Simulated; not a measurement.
Energy profile

The step: AlH₃O₃ ([OH][Al]([OH])[OH]) + CH₄ → CH₅AlO₂ ([CH3][Al]([OH])[OH]) + H₂O (still joined by a long Al–O bond); bonds formed: Al1–C6, O2–H5; bonds broken: H5–C6; bonds weakened to dative contacts: Al1–O2 (atoms numbered as in the saddle structure below).

```xyz
12
angstrom
Al 0.5580 0.1658 0.2589
O -0.0032 1.4759 -0.9123
O 0.6070 0.5454 1.9153
O 1.8196 -0.6505 -0.5521
H -0.8222 0.5968 -0.7971
C -1.3660 -0.5935 -0.1250
H 0.4276 1.5007 -1.7725
H 1.4087 0.7575 2.3874
H 2.4280 -1.2488 -0.1254
H -1.8147 -0.5080 0.8676
H -1.0655 -1.6306 -0.3055
H -2.1773 -0.4108 -0.8392
```

Electronic energies by CCSD(T) at an estimated basis limit (MP2 extrapolated from triple and quadruple zeta, plus CCSD(T) − MP2 in triple zeta), on PBE0-D4/def2-TZVP structures; CH₇AlO₃, singlet; no counterpoise correction. Computed with an electronic-structure code (basis: def2-TZVPP and def2-QZVPP); correlated methods freeze the cores. Extrapolation: Hartree–Fock as exp(−7.88 √X), correlation as X^−2.97.

Task: Give the profile in kJ/mol, counted from the separated reactants. (An estimate is asked for; the value comes from the calculation.)

Result: Computed:
```
                                                                                                                          point  kJ/mol
  separated: AlH₃O₃ (linked as [OH][Al]([OH])[OH]; Al1, O2, O3, O4, H7, H8, H9; singlet) + CH₄ (H5, C6, H10, H11, H12; singlet)     0.0
                                                                                                                start structure    -8.7
                                                                                                                         saddle   137.7
                                                                                                                  end structure    48.7
separated: CH₅AlO₂ (linked as [CH3][Al]([OH])[OH]; Al1, O3, O4, C6, H8, H9, H10, H11, H12; singlet) + H₂O (O2, H5, H7; singlet)   129.1
```

T1 diagnostic: at most 0.013.

For scale, one of the runs: CCSD(T)/def2-TZVPP, 264 basis functions, launched by `dft run in.yaml --threads 8 --pin off --events-out ev --progress --plain --max-ram 19148MiB`. Time: 51 s of wall clock on 8 CPU threads of an Intel Xeon; the host was shared. Peak host memory: 6.8 GiB.
